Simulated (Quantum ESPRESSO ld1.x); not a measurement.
Results of a calculation; reference values are marked as such.
All-electron atom: Bk+ in [Rn] 5f9 7s1. Code: ld1.x of Quantum ESPRESSO 7.5. Model: scalar-relativistic Kohn-Sham, RPBE, spin-unpolarised, spherical densities, point nucleus.

Radial electron density D(r) = 4 pi r^2 rho(r):

r (bohr)   D(r) (e/bohr)
0.0005174          12.96
0.0007182          19.77
0.000997           29.70
0.001384           43.65
0.001937           62.76
0.002689           85.75
0.003732           110.6
0.005181           132.0
0.007193           142.6
0.009985           138.0
0.01386            126.1
0.0194             129.9
0.02692            163.4
0.03738            193.3
0.05189            174.8
0.07203            154.0
0.09999            184.3
0.1388             163.8
0.1942             118.7
0.2696             139.1
0.3743             89.41
0.5196             48.38
0.7213             42.09
1.001              24.13
1.39               13.52
1.945              5.792
2.7                1.599
3.748             0.4620
5.203             0.1256
7.223            0.01484
10.03          0.0003986

D(r) has 4 maxima, at r = 0.00767, 0.0392, 0.110, 0.267 bohr, and minima at 0.0159, 0.0692, 0.193 bohr, inside which lie 1.83, 10.77, 30.19 electrons.

The run behind this took 0.78 s (wall time) on one thread (processor not recorded).
